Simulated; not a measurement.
Q: Ionisation of neutral hassium, [Rn] 5f14 6d6 7s2, to [Rn] 5f14 6d5 7s2 as the strength of local exchange is varied. All-electron calculation, non-relativistic Kohn-Sham, Slater X-alpha exchange (alpha = 2/3 is LDA exchange), no correlation, spin-polarised, spherical densities, point nucleus; open shells are filled with parallel spins first (spin-orbit coupling, left out, can overturn this in heavy ions); relativity is left out, which matters for an element this heavy. Program: a radial shooting solver on a logarithmic mesh with Libxc functionals.

alpha  E(Hs) (hartree)  exchange (hartree)  IE (eV)  -e of the level emptied (eV)  <r> of it (bohr)
0.607      -37486.9091           -493.3376    9.468                    5.350 (6d)             2.024
0.637      -37511.2997           -518.0686    9.775                    5.622 (6d)             2.011
0.652      -37523.5012           -530.4464    9.931                    5.760 (6d)             2.004
0.667      -37535.7068           -542.8323   10.087                    5.900 (6d)             1.997
0.839      -37675.9570           -685.4412   11.977                    7.606 (6d)             1.926
0.957      -37772.4866           -783.8971   13.371                    8.887 (6d)             1.881
x          -37759.3830           -770.5176   13.177                    8.708 (6d)             1.887

Which alpha was used in the last row?

A: alpha = 0.941. NIST Atomic Spectra Database: 7.6 +/- 0.5 eV (semi-empirical). The central value is not met in this range of alpha. Relativity is left out here, which matters for elements this heavy. Open shells are spherical and high-spin; term and fine-structure splittings are not resolved.

Run times: 14 timed runs behind this took 0.35 to 0.86 s of wall time each (median 0.54 s), on one thread (processor not recorded).
